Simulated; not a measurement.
Q: Md, configuration [Rn] 5f13 7s2 (the NIST ground configuration). Calculated with a radial shooting solver on a logarithmic mesh with Libxc functionals: non-relativistic Kohn-Sham, TPSS, spin-polarised, spherical densities, point nucleus; open shells are filled with parallel spins first (spin-orbit coupling, left out, can overturn this in heavy ions); meta-GGA in the generalised Kohn-Sham scheme; relativity is left out, which matters for an element this heavy. Some entries of the table are withheld. Estimate them.

orbital  occ.  eigenvalue (eV)  <1/r> (bohr^-1)  <r^2> (bohr^2)
1s up       1        -121999.3            100.5       0.0002989
1s down     1        -121999.3            100.5       0.0002989
2s up       1        -21553.50            23.92        0.004557
2s down     1        -21553.49            23.92        0.004557
2p up       3        -20914.76            23.96        0.003338
2p down     3        -20914.75            23.96        0.003338
3s up       1        -5592.577            9.499         0.02706
3s down     1        -5592.371            9.500         0.02706
3p up       3        -5274.356            9.467         0.02458
3p down     3        -5274.168            9.467         0.02458
3d up       5        -4681.821            9.429         0.01843
3d down     5        -4681.683            9.429         0.01843
4s up       1        -1474.207            4.387          0.1175
4s down     1        -1474.156            4.387          0.1175
4p up       3        -1322.179            4.314          0.1168
4p down     3        -1322.116            4.314          0.1168
4d up       5        -1038.141            4.177          0.1133
4d down     5        -1038.049            4.177          0.1133
4f up       7        -641.2312            3.973          0.1009
4f down     7        -641.0653            3.973          0.1009
5s up       1        -319.4576            2.088          0.4753
5s down     1        -318.8486            2.088          0.4751
5p up       3        -257.1698            1.999          0.5107
5p down     3        -256.5342            2.000          0.5105
5d up       5        -146.4622            1.803          0.6117
5d down     5        -145.7798            1.804          0.6116
6s up       1         -40.3992              (1)           2.529
6s down     1         -40.0394              (2)           2.542
6p up       3         -23.7142           0.7481           3.279
6p down     3         -23.4441           0.7450           3.303
5f up       7         -15.2868            1.332             (3)
5f down     6         -14.6320            1.329             (4)
7s up       1              (5)           0.2621           24.43
7s down     1              (6)           0.2613           24.57

A: 
(1) 6s up <1/r> (bohr^-1): 0.8537
(2) 6s down <1/r> (bohr^-1): 0.8509
(3) 5f up <r^2> (bohr^2): 1.199
(4) 5f down <r^2> (bohr^2): 1.211
(5) 7s up eigenvalue (eV): -3.3625
(6) 7s down eigenvalue (eV): -3.3436

Cost: the calculation behind this took 0.3 s of wall time on one thread (processor not recorded).
